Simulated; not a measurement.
Reactions of CH4GeS2, SMILES `C[S][Ge][SH]`.

Gas-phase electronic energies from the program, PBE0-D4/def2-TZVP geometries. CCSD(T)/CBS adds triple-zeta CCSD(T) − MP2 to the extrapolated MP2 energy (def2 sets, frozen cores). This one scheme is used for every species. Functionals use def2-TZVPP. Triplets are unrestricted, without spin–orbit coupling. For Ge outer-core shells are correlated without core-valence functions, which leaves a few kJ/mol of doubt a bond. Scalar relativity is left out up to krypton. One conformer a species, not always the lowest.

| reaction | r2SCAN-D4 (eV) |
| --- | --- |
| `C[S][Ge][SH]` → `[CH2]` (triplet) + `[SH][Ge][SH]` | 4.18 |
| `C[S][Ge][SH]` + H₂O → `C[S][Ge][OH]` + H₂S | 0.19 |
| `C[S][Ge][SH]` + H₂O → `[OH][Ge][SH]` + CH₃SH | 0.20 |
| `C[S][Ge][SH]` + HCl → `C[S][Ge][Cl]` + H₂S | -0.25 |
| `C[S][Ge][SH]` + `OCBF` → `COCBF` + `[SH][Ge][SH]` | 0.37 |
| `C[S][Ge][SH]` + H₂S → `[SH][Ge][SH]` + CH₃SH | 0.03 |
| `C[S][Ge][SH]` + H–F → `[F][Ge][SH]` + CH₃SH | -0.11 |
| `C[S][Ge][SH]` + `CS[SiH](N)F` → `C[S][Ge][S]C` + `N[SiH](F)S` | -0.05 |
| `C[S][Ge][SH]` + CH₃SH → `C[S][Ge][S]C` + H₂S | -0.05 |
| `C[S][Ge][SH]` + `FBS` → `[F][Ge][SH]` + `CSBS` | 0.37 |

Q: Give the CCSD(T)/CBS values in the same order. (An estimate is asked.)

A: the program gave: 4.41, 0.21, 0.23, -0.23, 0.40, 0.04, -0.03, -0.06, -0.06, 0.41 eV.

Largest T1 diagnostic: 0.015, for `[F][Ge][SH]`.

Wall-clock times of runs on species here: PBE0-D4/def2-TZVP relaxation (19 runs), 0.6 s to 2.7 min each. They ran on 2 to 4 threads of various AMD EPYC, Arm Neoverse and Intel Xeon processors (where recorded), plus one NVIDIA H100 GPU for 3 of the runs. Some shared hosts and GPUs; development build.
